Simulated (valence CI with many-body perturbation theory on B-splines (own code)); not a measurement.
**Which ion has this spectrum?**

A relativistic CI+MBPT calculation for an atom or ion with 81 electrons gives these levels (cm⁻¹):

| J | Parity | E | g |
| --- | --- | --- | --- |
| 7/2 | even | 0.0 | 0.70 |
| 9/2 | odd | 4191 | 0.80 |
| 9/2 | even | 8491 | 0.98 |
| 3/2 | even | 14462 | 0.50 |
| 5/2 | odd | 19907 | 0.85 |
| 5/2 | even | 20949 | 1.05 |
| 3/2 | odd | 27502 | 0.78 |
| 5/2 | odd | 44971 | 0.79 |
| 11/2 | odd | 45994 | 0.98 |
| 11/2 | even | 49448 | 1.12 |
| 9/2 | even | 52642 | 1.06 |
| 7/2 | even | 54557 | 1.18 |
| 1/2 | even | 56148 | 2.33 |
| 9/2 | odd | 59674 | 1.00 |

The energies are calculated, and their last digits are not significant.

**Question.** Which is it?
A. Mt28+
B. Bh26+
C. Db24+
D. Rf23+

**Answer.** B. Bh26+, ground level (5f5/2^2 6s) J=7/2.

The run behind this took 3.4 min on one thread of Intel Xeon Platinum 8375C (Ice Lake). The host was shared with other jobs, which can slow a run.
